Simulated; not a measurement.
Vertical ionisation energy (eV) of eight halogen compounds: PBE beside PBE0, computed with an electronic-structure code for isolated molecules in the bases named; differences from unrounded values. The eight are the first of their class met in an unordered collection, after screening for sound electronic states; none was chosen by its value. Functionals give these values as differences of separate SCF runs (ΔSCF), EOM-CCSD as a root; each molecule has one DFT geometry for both levels.

```csv
molecule,basis,PBE0,PBE,difference
"(1Z)-1,2-difluorobuta-1,3-diene (C4H4F2), SMILES C=C/C(F)=C/F",def2-SVPD,9.03,8.91,-0.12
"5-fluorocyclopenta-1,3-diene (C5H5F), SMILES FC1C=CC=C1",def2-SVPD,8.90,8.89,-0.01
"C4H2ClF, SMILES C#C/C=C(\F)Cl",def2-SVPD,9.20,9.02,-0.18
"C₄H₅Br, SMILES C(Br)=C=CC",def2-SVPD,9.16,8.96,-0.20
"(Z)-1-chloro-1,2-difluoroprop-1-ene (C3H3ClF2), SMILES Cl/C(=C(\F)C)F",def2-SVPD,9.43,9.17,-0.26
"C5H3Br, SMILES C(=C(C#C)Br)=C",def2-SVPD,8.94,8.73,-0.21
"2-chloro-3,3-difluoroprop-1-ene (C3H3ClF2), SMILES C=C(Cl)C(F)F",def2-SVPD,10.30,10.16,-0.14
"chlorocyclobutane (C4H7Cl), SMILES ClC1CCC1",def2-SVPD,10.42,10.04,-0.39
```

PBE lies below PBE0 in 8 and above it in 0 of the eight; the mean signed difference is -0.19 and the largest -0.39 eV.
